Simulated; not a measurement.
Results of a calculation; reference values are marked as such.
Lv26+, configuration [Xe] 4f14 5d10 5f(5/2: 6, 7/2: 5) 6s1 (not the ground configuration).

Code: a radial shooting solver on a logarithmic mesh with Libxc functionals. Model: Dirac Kohn-Sham, relativistic LDA (MacDonald-Vosko exchange, VWN5 correlation), spin-unpolarised, spherical densities, finite nucleus; Fermi nuclear charge, rms radius 6.12 fm (estimated from 0.836 A^(1/3) + 0.57 fm).

Energy parts (eV):
| part | energy |
|---|---|
| total | -1408898.09 |
| kinetic | 2087955.68 |
| electron-nucleus | -3919826.90 |
| Hartree | 437321.87 |
| exchange-correlation | -14348.74 |

Orbitals (lengths in bohr, moments of r in powers of bohr; <r^-3> diverges for s and p1/2):
orbital,occ.,eigenvalue (eV),<r^-3>,small-component weight
1s1/2,2,-209621.8,-,2.24e-01
2s1/2,2,-43876.68,-,5.58e-02
2p1/2,2,-42921.12,-,5.67e-02
2p3/2,4,-29884.17,83970,4.16e-02
3s1/2,2,-12331.50,-,1.97e-02
3p1/2,2,-11838.21,-,1.99e-02
3p3/2,4,-8657.792,23260,1.53e-02
3d3/2,4,-7863.825,4242,1.53e-02
3d5/2,6,-7341.775,2735,1.44e-02
4s1/2,2,-4028.785,-,7.78e-03
4p1/2,2,-3779.791,-,7.74e-03
4p3/2,4,-2858.268,6969,5.99e-03
4d3/2,4,-2467.027,1254,5.76e-03
4d5/2,6,-2322.872,777.4,5.42e-03
4f5/2,6,-1808.506,215.1,5.07e-03
4f7/2,8,-1765.219,193.4,4.93e-03
5s1/2,2,-1522.512,-,3.08e-03
5p1/2,2,-1407.093,-,2.99e-03
5p3/2,4,-1126.652,2142,2.29e-03
5d3/2,4,-955.3564,360.5,2.08e-03
5d5/2,6,-914.7365,221.0,1.95e-03
6s1/2,1,-730.3420,-,1.23e-03
5f5/2,6,-704.8639,52.16,1.61e-03
5f7/2,5,-694.5720,46.68,1.57e-03

The highest occupied level is 5f7/2 at -694.57 eV. The electron density at the nucleus is 4.925e+07 e/bohr^3. The density falls to 0.001 e/bohr^3 at r = 1.58 bohr.

The calculation behind this took 0.23 s on one thread (processor not recorded).
